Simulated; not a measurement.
Ionisation ladder of gold, from Au22+ to Au43+. Each ion is in the ground configuration listed by NIST, and IE = E(next ion) - E(this ion). Method: Dirac Kohn-Sham, PBE, spin-unpolarised, spherical densities, finite nucleus; open shells fill j = l - 1/2 first; Fermi nuclear charge, rms radius 5.4371 fm; computed with a radial shooting solver on a logarithmic mesh with Libxc functionals.

species	configuration	E (hartree)	IE, Delta-SCF (eV)	-e(HOMO) (eV)	HOMO	<r> HOMO (bohr)	IE, NIST (eV)	kind	error (eV)
Au22+	[Kr] 4d10 4f11	-18844.6518	659.80	636.32	4f7/2	0.447	650	theory	+9.8
Au23+	[Kr] 4d10 4f10	-18820.4044	707.58	683.49	4f7/2	0.440	710	theory	-2.4
Au24+	[Kr] 4d10 4f9	-18794.4014	756.54	731.86	4f7/2	0.433	760	theory	-3.5
Au25+	[Kr] 4d10 4f8	-18766.5991	806.67	781.41	4f7/2	0.427	820	theory	-13.3
Au26+	[Kr] 4d10 4f7	-18736.9547	857.94	832.11	4f7/2	0.421	870	theory	-12.1
Au27+	[Kr] 4d10 4f6	-18705.4260	915.96	889.40	4f5/2	0.411	930	theory	-14.0
Au28+	[Kr] 4d10 4f5	-18671.7651	969.84	942.71	4f5/2	0.405	990	theory	-20.2
Au29+	[Kr] 4d10 4f4	-18636.1243	1024.8	997.14	4f5/2	0.400	1040	theory	-15.2
Au30+	[Kr] 4d10 4f3	-18598.4629	1080.9	1052.7	4f5/2	0.395	1100	theory	-19.1
Au31+	[Kr] 4d10 4f2	-18558.7409	1138.0	1109.3	4f5/2	0.389	1150	theory	-12.0
Au32+	[Kr] 4d10 4f1	-18516.9187	1196.3	1167.0	4f5/2	0.385	1210	theory	-13.7
Au33+	[Kr] 4d10	-18472.9572	1475.7	1448.0	4d5/2	0.406	1475	theory	+0.7
Au34+	[Kr] 4d9	-18418.7252	1531.6	1503.6	4d5/2	0.403	1527	theory	+4.6
Au35+	[Kr] 4d8	-18362.4384	1588.1	1559.8	4d5/2	0.400	1584	theory	+4.1
Au36+	[Kr] 4d7	-18304.0751	1645.2	1616.6	4d5/2	0.397	1644	theory	+1.2
Au37+	[Kr] 4d6	-18243.6137	1702.9	1674.0	4d5/2	0.394	1702	theory	+0.9
Au38+	[Kr] 4d5	-18181.0332	1761.1	1731.9	4d5/2	0.391	1758	theory	+3.1
Au39+	[Kr] 4d4	-18116.3125	1847.3	1817.4	4d3/2	0.382	1845	theory	+2.3
Au40+	[Kr] 4d3	-18048.4251	1907.6	1877.4	4d3/2	0.379	1904	theory	+3.6
Au41+	[Kr] 4d2	-17978.3221	1968.4	1937.9	4d3/2	0.376	1967	theory	+1.4
Au42+	[Kr] 4d1	-17905.9833	2029.8	1999.0	4d3/2	0.374	2026	theory	+3.8
Au43+	[Kr]	-17831.3893	2265.6	2235.7	4p3/2	0.384	2261	theory	+4.6

Reference values: NIST Atomic Spectra Database (exp. = measured, semi-emp. = semi-empirical, theory = theoretical value adopted there). The ionisation energy per charge of the ion left behind rises most, in proportion, at Au33+ ([Kr] 4d10), from 36.250 to 43.404 eV. Spin polarisation and multiplet splitting are left out, so open shells lie too high by an amount that depends on their filling.

Beside tabulated values, note that spin-unpolarised runs miss the spin-polarisation part of the exchange energy of open shells.

Cost: 23 timed runs behind this took 0.08 to 0.12 s of wall time each (median 0.1 s), on one thread (processor not recorded).
